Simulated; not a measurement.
Exchange energies: the exact (Fock) value of the Kohn-Sham orbitals and density-functional approximations, as 100 (|E| - |E exact|)/|E exact|, negative where the magnitude is too small. Species: Mo [Kr] 4d5 5s1; Xe [Xe]; Zn2+ [Ar] 3d10. All-electron calculation, non-relativistic Kohn-Sham, exchange-only LDA, spin-polarised, spherical densities, point nucleus. Program: a radial shooting solver on a logarithmic mesh with Libxc functionals. Every spin shell is full or empty, so the densities are truly spherical. Functionals are evaluated on that one density, not self-consistently.

| functional | Mo | Xe | Zn2+ |
|---|---|---|---|
| exact (hartree) | -119.645 | -178.876 | -69.0283 |
| LDA | -5.15 | -4.71 | -5.74 |
| B88 | +0.09 | +0.01 | +0.34 |
| PBE | -0.38 | -0.43 | -0.16 |
| revPBE | -0.22 | -0.31 | +0.07 |
| RPBE | -0.16 | -0.26 | +0.16 |
| PW86 | -0.04 | -0.24 | +0.41 |
| OPTX | +1.08 | +1.29 | +0.99 |
| AM05 | -4.77 | -4.41 | -5.19 |
| SOGGA | -2.37 | -2.23 | -2.46 |
| G96 | +0.39 | +0.35 | +0.57 |
| EV93 | -0.13 | -0.38 | +0.48 |
| TPSS | -0.16 | -0.33 | +0.25 |
| revTPSS | -0.83 | -0.94 | -0.49 |
| Tao-Mo | -0.70 | -0.83 | -0.35 |
| MVS | +0.07 | +0.05 | +0.18 |

Run times: 3 timed runs behind this took 0.14 to 0.19 s of wall time each, on one thread (processor not recorded).
